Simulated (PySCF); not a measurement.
**Computed vibrations of [Ra(NH2)3]−**

[Ra(NH2)3]− (singlet). PySCF 2.14.0, RKS PBE0, Ra CRENBL with ECP78, N def2-SVP, H def2-SVP; non-relativistic Hamiltonian with scalar-relativistic core potentials where named; density fitting; no spin-orbit coupling. Central differences of gradients.

```xyz
10

Ra    0.0000    0.0000    0.0000
N     2.6710    0.0000    0.0000
H     3.3204    0.0000    0.7958
H     3.3204    0.0000   -0.7958
N    -1.3355    2.3132    0.0000
H    -1.6602    2.8755    0.7958
H    -1.6602    2.8755   -0.7958
N    -1.3355   -2.3132    0.0000
H    -1.6602   -2.8756    0.7958
H    -1.6602   -2.8756   -0.7958
```

Run from Python with OMP_NUM_THREADS=2. Where DIIS fails, smearing, a level shift and second-order steps follow.
It took 36 s on 2 threads of AMD EPYC 7R43 64-Core Processor (Zen 3) (shared host).

(1) What are the harmonic wavenumbers and infrared intensities?

(2) Is this a minimum?

## Answers

(1) Modes are labelled in D3h; negative numbers are unstable modes, those under 60 cm⁻¹ near the noise; a finer grid moves soft modes by up to 10 cm⁻¹.
```csv
cm⁻¹,km/mol,symmetry
-328,–,e''
-328,–,e''
-297,–,a1''
-34,–,a2''
47,0.2,e'
47,0.2,e'
189,131.9,a2''
191,0.0,e''
191,0.0,e''
300,303.8,e'
300,303.8,e'
311,0.0,a2'
315,79.9,e'
315,79.9,e'
348,0.0,a1'
1535,0.1,e'
1535,0.1,e'
1537,0.0,a1'
3432,128.3,e'
3432,128.3,e'
3434,0.0,a1'
3505,0.0,e''
3505,0.0,e''
3506,117.3,a2''
```

(2) No: 4 unstable; the lowest moves the atoms so:
```
Ra   0.00  0.00  0.00
N    0.00  0.00  0.01
H    0.02 -0.48  0.00
H   -0.02  0.48  0.00
N    0.00  0.00 -0.03
H    0.05 -0.01  0.00
H   -0.05  0.01  0.00
N    0.00  0.00  0.01
H    0.44 -0.27  0.00
H   -0.44  0.27  0.00
```
